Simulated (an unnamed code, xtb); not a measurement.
GFN2-xTB against PBE0-D3(BJ) for [InOCl2]−, multiplicity 1. Each level is taken at its own relaxed geometries (xtb for GFN2-xTB; the unnamed code for the rest; where no basis is named, def2-TZVPD with def2 ECPs; DFT functionals carry a dispersion term only where D3 is named).

The structure compared is the lowest at PBE0-D3(BJ) among those that both levels reach and that pass the checks made (modes over 15 cm⁻¹, clear bonding, no singlet with degenerate open orbitals and, where defined, T1 under 0.022 for singlets or 0.03 for open shells and <S²> within 0.1 of the pure value). Its geometry at PBE0-D3(BJ):

```xyz
4

In     0.3063     0.0000     0.0489
O      2.1600     0.0000     0.3444
Cl    -1.2332     1.8389    -0.1966
Cl    -1.2332    -1.8389    -0.1966
```
Charge -1, spin multiplicity 1.

```csv
quantity,GFN2-xTB,PBE0-D3(BJ),GFN2-xTB − PBE0-D3(BJ)
mean Cl–In bond (Å),2.388,2.411,-0.023
mean O–In bond (Å),1.832,1.877,-0.045
highest mode (cm⁻¹),595,736,-141
harmonic zero-point energy (kcal/mol),2.00,2.41,-0.41
```

The ab initio and DFT runs are restricted. Only some starts were tried; other isomers or loose complexes may lie lower. Modes are matched by rank, not by symmetry. 

PBE0-D3(BJ) is itself an approximate functional, so these are differences between two approximations. Differences are taken before rounding.
Bonds are judged by distance (1.2 times the sum of covalent radii, 1.32 for bridging hydrogen, 1.5 where pieces are held stiffly; atoms across a flat four-ring of two O, N, S or halogen bridges, and doubly bridged s-block atoms, are not joined).
